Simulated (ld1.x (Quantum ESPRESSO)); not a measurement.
Pu (Z = 94): variants of one TM potential

Base potential:

* Element: Pu (Z = 94)
* Generator: ld1.x (Quantum ESPRESSO) 7.5
* Type: norm-conserving Troullier–Martins (Kleinman–Bylander form)
* Functional: PBE
* Relativity: scalar-relativistic
* Frozen core: [Xe] 4f14 5d10
* Valence charge: 16
* Reference configuration: 5f6 6s2 6p6 6d0 7s0.5 7p0 (charge +1.5)
* Partial waves: 6p (bound): rc 2.45 bohr; 6d (bound, empty): rc 2.35 bohr; 5f (bound): rc 1.15 bohr; 6s (bound): rc 1.90 bohr
* Local potential: the s channel
* Core correction: Bessel-smoothed model core inside 1.15 bohr

Occupied shells without a wave of their own: 7s. They enter only through the test configuration that unscreens the potential, and ld1.x also counts them in the model core charge.

Cutoffs, loose and tight: the cutoffs (Ry, on a coarse ladder) from which the occupation-weighted sum of valence levels, in a spherical-Bessel basis at the reference potential, stays within 10 and 1 mRy of its value at 400 Ry. They do not see the model core or the augmentation charge, which bear on the density cutoff. Test errors are all-electron minus pseudo excitation energies from the reference, over the configurations 5f6 6s2 6p6 6d0 7s2 7p0; 5f6 6s2 6p6 6d0 7s1 7p0; 5f6 6s2 6p6 6d0 7s0 7p0; 5f5 6s2 6p6 6d1 7s1 7p0; 5f4 6s2 6p6 6d0 7s0 7p0; 5f6 6s2 6p6 6d0 7s0 7p2; 5f6 6s2 6p6 6d0 7s0 7p1. A dash means not determined; rows that change the core or the reference have their own tests. The largest error is taken over the tests solved by every variant that gives reliable tests at all: 5f4 6s2 6p6 6d0 7s0 7p0; 5f5 6s2 6p6 6d1 7s1 7p0; 5f6 6s2 6p6 6d0 7s0 7p0; 5f6 6s2 6p6 6d0 7s0 7p1; 5f6 6s2 6p6 6d0 7s1 7p0; 5f6 6s2 6p6 6d0 7s2 7p0.

With those shells counted twice in exchange and correlation these files are broken, and their errors move erratically; no question is asked of them.

A true bound ghost makes a file unfit for plane-wave use even where its test errors are small: the radial tests pick states by their node count and pass the ghost by. Where a test does run into it, the solver fails or the error is huge.

```tsv
change	outcome	cutoff, loose	cutoff, tight	bound ghosts	largest test error (meV)
base	generated, misses its reference levels by 0.47 eV	160 Ry	180 Ry	none	-484
all radii but the core radius scaled by about 1.11 (s 2.12, p 2.72, d 2.62, f 1.28 bohr)	generated, misses its reference levels by 1.27 eV	140 Ry	160 Ry	none	-1251
wave 6d (bound): rc 2.35 bohr becomes 6d (bound): rc 2.32 bohr	generated, misses its reference levels by 0.47 eV	160 Ry	180 Ry	none	-484
core correction Bessel-smoothed model core inside 0.78 bohr	generated, misses its reference levels by 0.47 eV	160 Ry	180 Ry	none	-484
wave 6s (bound): rc 1.90 bohr becomes 6s (bound): rc 1.84 bohr	generated, misses its reference levels by 0.38 eV	160 Ry	180 Ry	none	-388
local potential all-electron potential smoothed inside 1.25 bohr (lloc = -2)	failed: run_pseudo: Errors in PS-KS equation	–	–	–	–
core [Xe] 4f14 5d10 6s2, valence charge 14; reference 5f6 6p6 6d0 7s2 7p0; waves now 7s (bound): rc 3.55 bohr; 6p (bound): rc 2.20 bohr; 6d (bound): rc 3.30 bohr; 5f (bound): rc 1.30 bohr; local potential all-electron potential smoothed inside 1.00 bohr (lloc = -2); core correction a·sin(br)/r model core inside 1.20 bohr	generated	140 Ry	160 Ry	s, p	-161 over the solved tests; 1 of 7 tests not solved or not reliable
type PAW; waves now 6s (bound): rcut 1.80, rcutus 1.90 bohr; 7s (bound): rcut 1.80, rcutus 1.90 bohr; 6p (bound): rcut 2.25, rcutus 2.45 bohr; 7p (bound): rcut 2.25, rcutus 2.45 bohr; 6d (bound): rcut 2.05, rcutus 2.35 bohr; 6d channel at 4.35 Ry: rcut 2.05, rcutus 2.35 bohr; 5f (bound): rcut 1.00, rcutus 1.15 bohr; 5f channel at 0.1 Ry: rcut 1.00, rcutus 1.15 bohr; local potential all-electron potential smoothed inside 1.45 bohr (lloc = -1); augmentation PSQ, radius 0.90 bohr	generated	110 Ry	160 Ry	s	test run stopped at test 1 of 7 (negative rho)
wave 6p (bound): rc 2.45 bohr becomes 6p (bound): rc 1.84 bohr	generated, misses its reference levels by 0.47 eV	160 Ry	180 Ry	none	-707
reference 5f6 6s2 6p6 6d0 7s2 7p0	generated, misses its reference levels by 0.31 eV	160 Ry	180 Ry	none	-2942 over the solved tests; 1 of 7 tests not solved or not reliable
wave 5f (bound): rc 1.15 bohr becomes 5f (bound): rc 1.10 bohr	generated, misses its reference levels by 0.47 eV	160 Ry	180 Ry	none	-484
wave 6d (bound): rc 2.35 bohr becomes 6d (bound): rc 2.12 bohr	generated, misses its reference levels by 0.47 eV	160 Ry	180 Ry	none	-484
```

Run times: 12 timed runs behind this (1 unconverged or failed) lasted 0.66 to 3.6 s of wall time each (median 2.2 s), on one thread (processor not recorded).
